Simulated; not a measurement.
Species: Po XXX. Configuration: [Kr] 4d10 4f9 (the NIST ground configuration).

Method: non-relativistic Kohn-Sham, LB94 model potential, spin-polarised, spherical densities, point nucleus; open shells are filled with parallel spins first (spin-orbit coupling, left out, can overturn this in heavy ions); relativity is left out, which matters for an element this heavy; computed with a radial shooting solver on a logarithmic mesh with Libxc functionals.

Energy parts (eV):
kinetic: 552480.75
electron-nucleus: -1260929.90
Hartree: 165803.29
(The LB94 potential has no energy functional, so no total or exchange-correlation energy is given.)

Orbitals (lengths in bohr, moments of r in powers of bohr):
1s up: occ. 1; eigenvalue (eV) -84231.21; <r> 0.01800
1s down: occ. 1; eigenvalue (eV) -84231.22; <r> 0.01800
2s up: occ. 1; eigenvalue (eV) -15072.96; <r> 0.07558
2s down: occ. 1; eigenvalue (eV) -15073.24; <r> 0.07558
2p up: occ. 3; eigenvalue (eV) -14572.19; <r> 0.06379
2p down: occ. 3; eigenvalue (eV) -14572.39; <r> 0.06379
3s up: occ. 1; eigenvalue (eV) -4343.673; <r> 0.1892
3s down: occ. 1; eigenvalue (eV) -4342.008; <r> 0.1890
3p up: occ. 3; eigenvalue (eV) -4102.808; <r> 0.1798
3p down: occ. 3; eigenvalue (eV) -4101.486; <r> 0.1796
3d up: occ. 5; eigenvalue (eV) -3652.141; <r> 0.1564
3d down: occ. 5; eigenvalue (eV) -3651.581; <r> 0.1563
4s up: occ. 1; eigenvalue (eV) -1645.294; <r> 0.4007
4s down: occ. 1; eigenvalue (eV) -1638.028; <r> 0.4013
4p up: occ. 3; eigenvalue (eV) -1537.308; <r> 0.4001
4p down: occ. 3; eigenvalue (eV) -1530.024; <r> 0.4007
4d up: occ. 5; eigenvalue (eV) -1338.228; <r> 0.3953
4d down: occ. 5; eigenvalue (eV) -1330.900; <r> 0.3960
4f up: occ. 7; eigenvalue (eV) -1071.023; <r> 0.3767
4f down: occ. 2; eigenvalue (eV) -1064.064; <r> 0.3772

The highest occupied level is 4f down at -1064.1 eV. The density falls to 0.001 e/bohr^3 at r = 1.20 bohr. Spin moment in Bohr magnetons: 5. For comparison, the ionisation energy in NIST's Atomic Spectra Database is 1060 eV (theoretical). In exact Kohn-Sham theory the highest level is minus the ionisation energy; the functional's error, spin-orbit coupling or QED terms that a run lacks, the filling of open shells and the uncertainty of a tabulated value can all part the two.

Timing: the run behind this took 0.13 s on one thread (processor not recorded).
